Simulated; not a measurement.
All-electron atom: Hf LXI in [He] 2s2 2p5 3s2 4s1 (not the ground configuration). Calculated with a radial shooting solver on a logarithmic mesh with Libxc functionals: scalar-relativistic Kohn-Sham, Wu-Cohen GGA, spin-polarised, spherical densities, point nucleus; open shells are filled with parallel spins first (spin-orbit coupling, left out, can overturn this in heavy ions).

Normalised radial functions P(r) = r R(r), r in bohr:

r,2s down,2p up
0.001106,0.6808,0.0200
0.001247,0.7454,0.0245
0.001406,0.8149,0.0300
0.001572,0.8842,0.0361
0.001773,0.9633,0.0442
0.001983,1.0413,0.0533
0.002236,1.1293,0.0652
0.002501,1.2150,0.0786
0.00282,1.3099,0.0961
0.003179,1.4071,0.1173
0.003556,1.4987,0.1412
0.004009,1.5958,0.1722
0.004485,1.6836,0.2070
0.005056,1.7720,0.2517
0.005701,1.8510,0.3055
0.006377,1.9125,0.3654
0.00719,1.9608,0.4417
0.008042,1.9844,0.5257
0.009067,1.9807,0.6316
0.01022,1.9402,0.7558
0.01143,1.8628,0.8901
0.01289,1.7306,1.0552
0.01442,1.5550,1.2303
0.01626,1.3053,1.4409
0.01819,1.0114,1.6583
0.0205,0.6298,1.9119
0.02312,0.1816,2.1827
0.02586,-0.2905,2.4455
0.02916,-0.8417,2.7292
0.03261,-1.3815,2.9856
0.03677,-1.9627,3.2375
0.04146,-2.5157,3.4490
0.04637,-2.9747,3.5936
0.05228,-3.3702,3.6750
0.05848,-3.6203,3.6687
0.06593,-3.7358,3.5637
0.07375,-3.6895,3.3714
0.08315,-3.4775,3.0704
0.09375,-3.1185,2.6876
0.1049,-2.6847,2.2803
0.1182,-2.1626,1.8222
0.1322,-1.6697,1.4054
0.1491,-1.1835,1.0015
0.1681,-0.7768,0.6651
0.188,-0.4855,0.4225
0.212,-0.2675,0.2384
0.2371,-0.1394,0.1277
0.2674,-0.0617,0.0587
0.3015,-0.0239,0.0238
0.3372,-0.0086,0.0090
0.3802,-0.0025,0.0027
0.4252,-0.0006,0.0008
0.4794,-0.0001,0.0002
0.5363,0.0000,0.0000
0.6046,0.0000,0.0000
0.6817,0.0000,0.0000
0.7625,0.0000,0.0000
0.8597,0.0000,0.0000
0.9616,0.0000,0.0000
1.084,0.0000,0.0000

2s down: eigenvalue -16090.0 eV, 1 radial node at r = 0.0242 bohr, <r> = 0.0789 bohr, 90 % of the charge inside 0.122 bohr. 2p up: eigenvalue -14818.1 eV, 0 radial nodes, <r> = 0.0700 bohr, 90 % of the charge inside 0.114 bohr.

Timing: the calculation behind this took 0.1 s of wall time on one thread (processor not recorded).
